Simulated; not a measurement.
Values are calculated unless marked as measured or tabulated.
Coulomb parameter of the 4f shell of the samarium ion Sm3+ in the model configuration [Xe] 4f3 6p2, as a second difference U = [E(n + 1) + E(n - 1) - 2 E(n)] / (1)^2 with all orbitals relaxed. "Bare": the charge of the atom changes with n. "Screened": the 6p shell takes up the change at fixed total charge, which measures U(4f,4f) + U(6p,6p) - 2 U(4f,6p). Level of theory: scalar-relativistic Kohn-Sham, r2SCAN, spin-unpolarised, spherical densities, finite nucleus; meta-GGA in the generalised Kohn-Sham scheme; Fermi nuclear charge, rms radius 5.0819 fm (a radial shooting solver on a logarithmic mesh with Libxc functionals). Estimate both.

Answer. U(bare) = 20.826 eV, U(screened by 6p) = 10.564 eV, against the Slater integral F0(4f,4f) = 30.997 eV with frozen orbitals.

Run times: 5 timed runs behind this took 0.11 to 0.13 s of wall time each (median 0.12 s), on one thread (processor not recorded).
